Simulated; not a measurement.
def2 core potentials replace the inner electrons of Sn.

Z-matrix (Å, degrees):
```
Sn
N 1 2.0252
C 2 1.4404 1 118.64
H 3 1.1016 2 110.50 1 -32.06
H 3 1.1073 4 107.32 2 120.72
H 3 1.1107 4 107.82 5 114.99
C 2 1.4410 3 114.22 4 -179.93
H 7 1.1009 2 110.23 3 177.92
H 7 1.1073 8 107.71 2 -120.78
H 7 1.1105 8 107.74 9 -115.28
N 1 2.0338 2 103.38 3 173.64
C 11 1.4367 1 122.28 2 142.00
H 12 1.1004 11 111.02 1 -31.66
H 12 1.1077 13 106.38 11 120.19
H 12 1.1120 13 108.01 14 114.16
C 11 1.4395 12 114.49 13 174.88
H 16 1.1019 11 110.70 12 -176.03
H 16 1.1077 17 106.89 11 -120.64
H 16 1.1116 17 107.64 18 -114.48
N 1 2.0371 2 102.19 3 50.89
C 20 1.4370 1 120.58 2 -163.30
H 21 1.1022 20 111.24 1 31.45
H 21 1.1079 22 106.70 20 -120.96
H 21 1.1119 22 107.28 23 -113.97
C 20 1.4401 21 113.92 22 -178.28
H 25 1.1013 20 110.41 21 179.80
H 25 1.1078 26 107.35 20 120.83
H 25 1.1116 26 107.75 27 114.73
C 1 2.1692 2 118.22 3 -64.87
H 29 1.0987 1 110.10 2 -158.82
H 29 1.0988 30 108.46 13 166.22
C 29 1.4956 30 109.01 31 118.40
F 32 1.3384 29 112.52 30 -56.57
F 32 1.3413 33 106.91 29 123.03
F 32 1.3443 33 106.79 34 114.18
```
Charge 0, multiplicity 1.

**Question.** Estimate the LUMO, adiabatic ionisation energy (no zero-point term) and HOMO–LUMO gap that the program with PBE0-D3(BJ)/def2-SVP returns for this input.

**Answer.** 
```
Property                                           Result
------------------------------------------------  -------
LUMO                                              0.22 eV
adiabatic ionisation energy (no zero-point term)  6.87 eV
HOMO–LUMO gap                                     5.96 eV
```
